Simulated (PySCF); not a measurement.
Sn(Pgl)(OH)3 (C3H6O3Sn), SMILES C#C[CH2][Sn]([OH])([OH])[OH].

Geometry: PBE-D3(BJ)/def2-SVP. The def2 effective core potentials stand for the cores of Sn; spin–orbit coupling is left out. One conformer was computed; it need not be the lowest.

Two levels are set side by side: PBE/def2-TZVP (PySCF) and CAM-B3LYP/def2-TZVP (PySCF). Same geometry, gas phase. Differences are taken from unrounded values.

| quantity | CAM-B3LYP | PBE | PBE minus CAM-B3LYP |
|---|---|---|---|
| orbital gap (eV) | 8.38 | 4.00 | -4.39 |
| highest occupied level (eV) | -9.08 | -6.59 | 2.50 |
| lowest empty level (eV) | -0.70 | -2.59 | -1.89 |
| dipole moment (D) | 1.85 | 1.64 | -0.22 |

PBE's occupied levels lie high since its potential decays too fast outside the molecule; exact exchange lowers them and widens the gap. Differences between two approximate levels are no errors against the true value.

Rough cost on one machine, each run with all the roots and properties that it gave: CAM-B3LYP against PBE within a factor of 2.
